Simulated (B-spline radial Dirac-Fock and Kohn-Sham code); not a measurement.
**Atomic SCF run for U**

ΔSCF core binding energies without Breit or QED terms, calculated with a B-spline atomic structure program. Keys: rel is the Hamiltonian (dirac, or spin-free x2c and nr, where L3 and M5 stand for the whole 2p and 3d shells), method is hf or an exchange,correlation pair (spin-unpolarised, also for the hole states), nuc the nuclear model, radius_factor scales its radius, rmax is the box in bohr, h the logarithmic mesh step, order the B-spline order, points the quadrature points per cell, c_factor scales the speed of light, and damp, ndamp, maxit and tol steer the iteration. The run stops when the commutator error falls below 10·tol·max(1, Z/10), or the numerical noise floor, and the energy has settled to about 1e-8 Ha; the virial ratio is −V/T.

Input (task.json):

```json
{"items": [{"Z": 92, "q": 0, "cfg": [[1, 0, 2], [2, 0, 2], [2, 1, 6], [3, 0, 2], [3, 1, 6], [3, 2, 10], [4, 0, 2], [4, 1, 6], [4, 2, 10], [4, 3, 14], [5, 0, 2], [5, 1, 6], [5, 2, 10], [5, 3, 3], [6, 0, 2], [6, 1, 6], [6, 2, 1], [7, 0, 2]], "A": 238, "rrms": 5.8571, "do": "settings", "holes": ["K", "L3", "M5"],
  "settings": [{"rel": "dirac", "method": "hf", "nuc": "fermi", "radius_factor": 1.0, "rmax": 45.0, "h": 0.3, "order": 8, "points": 10, "c_factor": 1.0, "maxit": 2, "damp": 0.5, "ndamp": 3, "tol": 1e-08}]}]}
```

Command: `python xray2_run.py task.json out`

Ground-state iterations:

```
iter   energy (Ha)        error
   1   -28046.20021775  3.65e+00
   2   -28050.26008494  2.77e-01
```

The ground state had not converged after 2 iterations, with total energy -28050.26008 Ha, virial ratio 1.81814 and highest orbital energy 17.94 eV. ΔSCF binding energies: K (1s) 116396.8 eV, L3 (2p3/2) 17287.8 eV, M5 (3d5/2) 3612.2 eV (not all states converged, so these are not final).

Problem. One setting is unsound. Which, and why?

Solution. maxit ends the run before self-consistency. With the default settings (Dirac Hartree-Fock): The ground state converged in 12 iterations, with total energy -28052.19726 Ha, virial ratio 1.81829 and highest orbital energy -4.99 eV. ΔSCF binding energies: K (1s) 116333.8 eV, L3 (2p3/2) 17230.7 eV, M5 (3d5/2) 3565.2 eV.
